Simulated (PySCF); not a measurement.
## Löwdin shares of the frontier orbitals

Ag(CNMe)Cl, C2H3AgClN (singlet state).
Structure used (PBE0-D3(BJ)/def2-SVP), in Å, numbered top down from 1:
```
atom  x, y, z in Å
Ag1   -0.0075    0.0132   -2.7975
C2    -0.0050    0.0046   -0.7796
N3     0.0018   -0.0027    0.3831
C4     0.0042   -0.0088    1.7906
H5     0.2888    0.9845    2.1654
H6     0.7245   -0.7536    2.1574
H7    -0.9988   -0.2620    2.1622
Cl8   -0.0080    0.0249   -5.0815
```

Method used: TDDFT CAM-B3LYP/def2-SVPD, vertical, gas phase, core orbitals frozen in the response, def2 core potentials past Kr in PySCF. Spin–orbit coupling is left out.

Kohn–Sham orbitals with the atoms that hold most of them (Löwdin shares over 4%, at most four atoms):

| orbital | ε (eV) | atoms |
| --- | --- | --- |
| HOMO-3 | -10.73 | Ag1 51%, Cl8 29%, C2 16% |
| HOMO-2 | -8.80 | Cl8 56%, Ag1 41% |
| HOMO-1 | -8.25 | Cl8 88%, Ag1 10% |
| HOMO | -8.25 | Cl8 88%, Ag1 10% |
| LUMO | -0.32 | C2 33%, Ag1 31%, N3 24% |
| LUMO+1 | -0.32 | C2 34%, Ag1 31%, N3 24% |
| LUMO+2 | 0.26 | C4 42%, Ag1 12%, H6 11%, H5 11% |

Within 0.005 eV of a neighbour in this list lie HOMO-1/HOMO and LUMO/LUMO+1 (point group found: C3v); within a degenerate set the shares of single atoms can hang on how the components are chosen.

Q: How does S1 compare with the orbital gap of 7.92 eV?

A: S1 is at 5.31 eV (f = 0.0000), 2.62 eV below the gap, made of HOMO-1/HOMO→LUMO/LUMO+1 (≥92%). Without the coupling terms of the response equations the lowest excitation would equal the gap.

For S1 the Löwdin share of silver is 10% in HOMO-1 and 31% in LUMO.

Next come S2 at 5.34 eV (f 0.0000), HOMO-1/HOMO→LUMO/LUMO+1 (≥76%); S3 at 5.34 eV (f 0.0000), HOMO-1/HOMO→LUMO/LUMO+1 (≥76%); S4 at 5.49 eV (f 0.045), HOMO-2→LUMO/LUMO+1 (≥90%); S5 at 5.49 eV (f 0.045), HOMO-2→LUMO/LUMO+1 (≥90%).

Orbitals of the list HOMO-3 to LUMO+2 that lie within 0.01 eV of each other are written together with a slash and their weights summed (≥ marks a lower bound); for degenerate orbitals outside that list single weights are arbitrary.

Löwdin shares depend on the basis, the more so with diffuse functions.

The run took 18 s on Arm Neoverse V1, one thread (shared host).
